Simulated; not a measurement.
Gas-phase electronic energies from the program, PBE0-D4/def2-TZVP geometries. CCSD(T)/CBS is the MP2 limit (def2-TZVPP, def2-QZVPP) plus CCSD(T) − MP2 in def2-TZVPP, frozen cores. DFT in def2-TZVPP. For As, Se outer-core shells are correlated without core-valence functions, which leaves a few kJ/mol of doubt a bond. Scalar relativity is left out up to krypton. One conformer a species, not always the lowest.

`FB([SiH3])[SeH]` + `C1C[AsH]1` → `[SiH3]C1C[AsH]1` + `FB[SeH]`  (formal exchange of groups at the Si–B bond)

`FB([SiH3])[SeH]`:

Cartesian coordinates in Å:
```
F -1.374 1.231 -0.586
B -0.561 0.192 -0.447
Si 0.863 0.168 0.998
Se -0.738 -1.324 -1.640
H 1.634 -1.102 0.944
H 1.800 1.310 0.810
H 0.232 0.295 2.340
H -1.856 -0.770 -2.419
```

`C1C[AsH]1`:

Z-matrix (Å, degrees):
```
C
As 1 1.990
C 1 1.475 2 68.3
H 1 1.084 2 113.5 3 -112.3
H 1 1.082 2 115.8 3 112.5
H 2 1.526 1 93.4 3 -91.4
H 3 1.082 1 118.7 2 108.3
H 3 1.084 1 118.1 2 -105.9
```

`[SiH3]C1C[AsH]1`:

Cartesian coordinates in Å:
```
Si -1.281 -0.983 -0.327
C -0.032 0.388 -0.304
C 1.374 0.138 0.091
As 0.388 1.074 1.534
H -2.658 -0.433 -0.228
H -1.181 -1.796 -1.573
H -1.015 -1.875 0.834
H -0.189 1.194 -1.015
H 1.661 -0.875 0.354
H 2.157 0.708 -0.394
H 0.775 2.461 1.027
```

`FB[SeH]`:

Z-matrix (Å, degrees):
```
B
F 1 1.320
Se 1 1.934 2 118.0
H 1 1.194 2 119.8 3 180.0
H 3 1.467 1 93.3 2 -180.0
```

```tsv
species	ωB97M-V energy (Eh)
`FB([SiH3])[SeH]`	-2818.06653
`C1C[AsH]1`	-2314.92073
`[SiH3]C1C[AsH]1`	-2605.59972
`FB[SeH]`	-2527.39786
```

Question: Work out ΔE.

Answer: ΔE = (-2605.59972) + (-2527.39786) − (-2818.06653) − (-2314.92073) = -0.01032 Eh = -6.5 kcal/mol. CCSD(T)/CBS gives -6.6 kcal/mol.

Largest T1 diagnostic among the species: 0.013.

From PBE to PBE0 (25 % exact exchange), in def2-TZVPP and without D4, ΔE moves by −1.2 kcal/mol. The D4 term adds −1.0 kcal/mol with B3LYP and −0.5 kcal/mol with PBE0; it sums over pairs of atoms, weighted by their polarisabilities, and B3LYP, whose exchange is more repulsive, gets the larger term.

B3LYP here is the variant with VWN-RPA as its local correlation; programs differ in this.

Wall times of runs on species here (5 to 11 atoms): PBE0-D4/def2-TZVPP single point (4 runs), 1.6 to 4.3 s each on 2 to 4 threads; B97M-V/def2-TZVPP single point (2 runs), 5.5 to 9.5 s each on 2 threads; wB97M-V/def2-TZVPP single point (4 runs), 7 to 17 s each on 2 to 4 threads; PBE0-D4/def2-TZVP relaxation (4 runs), 13 to 37 s each on 2 to 4 threads; PBE0-D4/def2-TZVP vibrational analysis (2 runs), 41 to 93 s each on 2 threads; CCSD(T)/def2-TZVPP single point (4 runs), 20 s to 3.6 min each on 2 to 4 threads. The processor was Arm Neoverse V1 (where recorded). Some hosts were shared, so the times are rough. The program was a development build.
